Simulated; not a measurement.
Reaction (cleavage of the Si–Si bond): `C=C[SiH2][Si](O)(O)F` + `N[SiH2]F` → `O[Si](O)(F)N[SiH2]F` + `C=C[SiH3]`

Gas-phase electronic energies from the program, PBE0-D4/def2-TZVP geometries. CBS: MP2 limit from def2 TZ/QZ plus the TZ coupled-cluster correction, frozen cores. Functionals use def2-TZVPP. Each species was taken in one conformer, which may not be the lowest.

`C=C[SiH2][Si](O)(O)F`:

```xyz
14

C    -0.617   -1.596    1.386
C    -0.183   -0.447    1.897
Si    0.590    0.922    0.898
Si    0.317    0.575   -1.396
O    -1.229    0.662   -1.931
O     0.868   -0.906   -1.786
F     1.143    1.710   -2.170
H    -1.057   -2.369    2.009
H    -0.544   -1.820    0.325
H    -0.280   -0.296    2.972
H    -0.062    2.222    1.232
H     2.036    1.072    1.223
H    -1.636    1.526   -2.004
H     0.654   -1.254   -2.655
```

`N[SiH2]F`:

Z-matrix (Å, degrees):
```
Si
F 1 1.605
N 1 1.696 2 114.6
H 1 1.479 2 105.8 3 -119.3
H 1 1.479 2 105.8 3 119.3
H 3 1.006 1 122.0 2 77.5
H 3 1.006 1 122.0 2 -77.5
```

`O[Si](O)(F)N[SiH2]F`:

Z-matrix (Å, degrees):
```
Si
O 1 1.628
F 1 1.591 2 108.9
O 1 1.620 2 106.3 3 -120.7
N 1 1.703 2 115.5 3 117.3
H 2 0.958 1 118.1 3 -54.6
H 4 0.958 1 117.3 2 30.8
Si 5 1.713 1 129.9 2 -114.6
H 5 1.011 1 114.9 2 61.0
F 8 1.602 5 111.3 1 81.5
H 8 1.480 5 108.1 1 -161.7
H 8 1.475 5 110.6 1 -36.7
```

`C=C[SiH3]`:

Z-matrix (Å, degrees):
```
Si
C 1 1.859
H 1 1.488 2 110.8
H 1 1.487 2 109.0 3 -120.3
H 1 1.488 2 110.8 3 119.3
C 2 1.330 1 123.1 3 120.2
H 2 1.089 1 118.8 3 -59.8
H 6 1.087 2 122.2 1 -180.0
H 6 1.087 2 121.7 1 0.0
```

Is it downhill or uphill in electronic energy at CCSD(T)/CBS, and by how much? (Estimate.)

The program gave: Downhill: ΔE = -91.4 kJ/mol.

What do these levels give: r2SCAN-D4, PBE, r2SCAN, MP2/def2-QZVPP, HF/CBS(def2), CCSD/CBS(def2)? (An estimate is asked.)

Computed: r2SCAN-D4 -87.2, PBE -67.5, r2SCAN -87.6, MP2/def2-QZVPP -96.8, HF/CBS(def2) -114.4, CCSD/CBS(def2) -94.6 kJ/mol.

Largest T1 diagnostic among the species: 0.013.

In def2-TZVPP, CCSD(T) changes the Hartree–Fock value by +19.2 kJ/mol (the triples alone add +3.2 kJ/mol) and MP2 changes it by +15.3 kJ/mol. From PBE to PBE0 (25 % exact exchange), in def2-TZVPP and without D4, ΔE moves by −11.0 kJ/mol.

Wall-clock times of runs on species here (7 to 14 atoms): PBE0-D4/def2-TZVPP single point (4 runs), 1.8 to 12 s each on 2 threads, plus one NVIDIA H100 GPU for 2 of the runs; MP2/def2-QZVPP single point (4 runs), 8 to 13 s each on 2 threads, plus one NVIDIA H100 GPU for 2 of the runs; CCSD(T)/def2-TZVPP single point (4 runs), 19 to 27 s each on 2 threads, plus one NVIDIA H100 GPU for 2 of the runs; PBE0-D4/def2-TZVP vibrational analysis (2 runs), 43 to 65 s each on 2 threads. The processor was AMD EPYC 7R13 (where recorded). Some hosts and some GPUs were shared, and the program was a development build.
